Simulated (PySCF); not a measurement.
# One change at a time: excitation energies

Computed with TDDFT CAM-B3LYP/def2-SVPD, vertical, gas phase, core orbitals frozen in the response (PySCF 2.14.0, density-fitted response routines). Geometries: GFN2-xTB; one conformer of each isolated species. Triplets are in the Tamm–Dancoff approximation.

Parent: `C[Si@H]([SiH3])C#N`, with lowest singlet excitation energy 6.98 eV, S1–T1 gap 1.08 eV, mean static polarisability 83.0 au, LUMO energy 0.27 eV, HOMO–LUMO gap 10.41 eV. Its spectrum: 178 nm (f 0.017); 173 nm (f 0.036); 170 nm (f 0.025); 163 nm (f 0.050); 160 nm (f 0.043).

Shifts from the parent:

```csv
change,SMILES,Δ S1 (eV),Δ S1−T1 (eV),Δ α (au),Δ LUMO (eV),Δ gap (eV)
H on Si replaced by SH,C[Si@@]([SiH3])(S)C#N,-1.43,-0.67,+20.9,-0.34,-1.50
H on Si replaced by SCH3,CS[Si@](C)([SiH3])C#N,-1.92,-0.75,+32.5,-0.27,-2.01
H on Si replaced by OH,C[Si@](O)([SiH3])C#N,-0.58,-0.48,+1.9,-0.29,-0.59
H on Si replaced by CONH2,C[Si@]([SiH3])(C#N)C(N)=O,-2.23,-0.50,+22.3,-0.37,-1.72
H on Si replaced by CH2SiH3,C[Si@@]([SiH3])(C#N)C[SiH3],-0.06,-0.04,+37.4,+0.06,-0.16
```

Problem. Predict the same shifts for this change: H on Si replaced by OCHO (`C[Si@]([SiH3])(C#N)OC=O`).

Solution. Δ lowest singlet excitation energy -1.09 eV, Δ S1–T1 gap -0.56 eV, Δ mean static polarisability +14.6 au, Δ LUMO energy -0.34 eV, Δ HOMO–LUMO gap -0.51 eV. Spectrum: 5.90 eV (f 0.002); 6.61 eV (f 0.042); 7.03 eV (f 0.043); 7.20 eV (f 0.025); 7.44 eV (f 0.004). S1 falls most with H on Si replaced by CONH2 (-2.23 eV); all changes lower it. S1 is simply the lowest singlet of each species and needn't be the same kind of state throughout. Over these 6 changes the shifts of S1 and of the HOMO–LUMO gap correlate with r = 0.92.

Cost: 7 timed runs behind this (TDDFT CAM-B3LYP/def2-SVPD; inputs of 12 to 18 atoms) needed 47 s to 2.4 min of wall time each (median 1.7 min), on one thread of Arm Neoverse N1. The hosts were shared with other jobs.
